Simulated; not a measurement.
Reactions of CH₈BNSi, SMILES `BN[SiH2]C`.

Computed with an electronic-structure code on PBE0-D4/def2-TZVP structures; ΔE is electronic, products minus reactants. CCSD(T)/CBS adds triple-zeta CCSD(T) − MP2 to the extrapolated MP2 energy (def2 sets, frozen cores). This one scheme is used for every species. def2 core potentials past Kr. For Ge, Sb outer-core shells are correlated without core-valence functions, which leaves a few kJ/mol of doubt a bond. Scalar relativity is left out up to krypton. Each species was taken in one conformer, which may not be the lowest.

Q: Order these by ΔE at CCSD(T)/CBS, lowest first. (An estimate is asked.)
A. `BN[SiH2]C` + `B[SiH2]O` → `BO[SiH2]B` + `C[SiH2]N`
B. `BN[SiH2]C` + `C=COC=C` → `BN[SiH2]C=C` + `C=COC`
C. `BN[SiH2]C` + `CN([SiH3])[SiH2]F` → `BN[SiH](C)C` + `F[SiH2]N[SiH3]`
D. `BN[SiH2]C` + `[SH][SbH2]` → `C[SiH2][S][SbH2]` + `BN`
E. `BN[SiH2]C` + `C[S][SbH2]` → `C[SiH2][S][SbH2]` + `BNC`
F. `BN[SiH2]C` + `BNCC` → `BN(B)CC` + `C[SiH2]N`
G. `BN[SiH2]C` + `C=C[SiH](F)[GeH3]` → `B[SiH](F)C=C` + `C[SiH2][NH][GeH3]`

A: C (-89.2 kJ/mol), D (-24.8 kJ/mol), E (-9.2 kJ/mol), A (+1.6 kJ/mol), B (+18.6 kJ/mol), F (+42.3 kJ/mol), G (+169.3 kJ/mol).

Largest T1 diagnostic: 0.013, for `BO[SiH2]B`.

Wall times of runs on species here: PBE0-D4/def2-TZVP vibrational analysis (17 runs), 9 s to 5 min each. They ran on 2 to 4 threads of various AMD EPYC, Arm Neoverse and Intel Xeon processors (where recorded), plus one NVIDIA H100 GPU for 2 of the runs. Some shared hosts and GPUs; development build.
